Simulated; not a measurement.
The numbers below are computed, except where a source is named.
Species: neutral mendelevium. Configuration: [Rn] 5f13 7s2.

Code: a radial shooting solver on a logarithmic mesh with Libxc functionals. Model: scalar-relativistic Kohn-Sham, PBE, spin-unpolarised, spherical densities, point nucleus.

Energy parts (hartree):
part                       energy
total                 -35654.0055
kinetic                44093.9113
electron-nucleus      -92273.7155
Hartree                13087.3087
exchange-correlation    -561.5101

Orbitals (lengths in bohr, moments of r in powers of bohr; r(90%) holds 90 % of the orbital's charge):
orbital	occ.	eigenvalue (hartree)	<r>	r(90%)	<r^4>
1s	2	-5390.859	0.01176	0.0221	1.158e-07
2s	2	-1045.896	0.04938	0.0776	0.00001511
2p	6	-834.0036	0.04751	0.0779	0.00001547
3s	2	-271.5765	0.1278	0.188	0.0005323
3p	6	-214.0740	0.1346	0.202	0.0006938
3d	10	-171.8211	0.1231	0.190	0.0005441
4s	2	-72.72853	0.2743	0.392	0.01028
4p	6	-54.05562	0.3003	0.433	0.01517
4d	10	-37.95275	0.3102	0.457	0.01860
4f	14	-21.77234	0.2995	0.459	0.01866
5s	2	-16.73183	0.5552	0.782	0.1655
5p	6	-10.73703	0.6321	0.897	0.2856
5d	10	-5.19999	0.7294	1.06	0.5488
5f	13	-0.19793	1.090	1.77	5.794
6s	2	-2.27892	1.227	1.75	4.118
6p	6	-0.92818	1.588	2.32	12.72
7s	2	-0.15017	3.806	5.68	448.8

The highest occupied level is 7s at -4.086 eV. For comparison, the ionisation energy in NIST's Atomic Spectra Database is 6.6 eV (semi-empirical). In exact Kohn-Sham theory the highest level is minus the ionisation energy, but local and semilocal functionals leave it too shallow, through self-interaction and a potential that decays too fast; potentials with the right tail come closer. Summed over all electrons, <r^2> = 86.21 bohr^2, which gives a Langevin (diamagnetic) susceptibility term of -68.3 x 10^-6 cm^3/mol.

Beside tabulated values, note that spin-unpolarised runs miss the spin-polarisation part of the exchange energy of open shells, and scalar-relativistic runs lack spin-orbit coupling.

Run time: the calculation behind this took 0.16 s of wall time on one thread (processor not recorded).
